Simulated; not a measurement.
Po XVIII, configuration [Kr] 4d10 4f14 5s2 5p4 6s1 (not the ground configuration).

Calculated with a radial shooting solver on a logarithmic mesh with Libxc functionals: scalar-relativistic Kohn-Sham, PBEsol, spin-polarised, spherical densities, point nucleus; open shells are filled with parallel spins first (spin-orbit coupling, left out, can overturn this in heavy ions).

Energy parts (eV):
total: -600914.34
kinetic: 684754.84
electron-nucleus: -1479557.66
Hartree: 204306.92
exchange-correlation: -10418.44

Orbitals (lengths in bohr, moments of r in powers of bohr):
orbital,occ.,eigenvalue (eV),<r^2>
1s up,1,-93640.13,0.0003353
1s down,1,-93639.56,0.0003353
2s up,1,-17210.65,0.005071
2s down,1,-17210.33,0.005071
2p up,3,-14734.24,0.004358
2p down,3,-14733.80,0.004358
3s up,1,-4456.126,0.03254
3s down,1,-4455.762,0.03254
3p up,3,-3751.221,0.03392
3p down,3,-3750.821,0.03392
3d up,5,-3056.154,0.02809
3d down,5,-3055.765,0.02809
4s up,1,-1313.715,0.1536
4s down,1,-1313.083,0.1535
4p up,3,-1082.016,0.1760
4p down,3,-1081.327,0.1758
4d up,5,-821.2258,0.1945
4d down,5,-820.4160,0.1940
4f up,7,-534.5049,0.2063
4f down,7,-533.5290,0.2050
5s up,1,-511.0155,0.6449
5s down,1,-507.0623,0.6419
5p up,3,-436.1847,0.7729
5p down,1,-431.8615,0.7700
6s up,1,-271.0229,2.021
6s down,0,-267.0037,2.027

The highest occupied level is 6s up at -271.02 eV. Summed over all electrons, <r^2> = 13.17 bohr^2, which gives a Langevin (diamagnetic) susceptibility term of -10.4 x 10^-6 cm^3/mol. Spin moment in Bohr magnetons: 3.

Timing: the run behind this needed 0.31 s of wall time on one thread (processor not recorded).
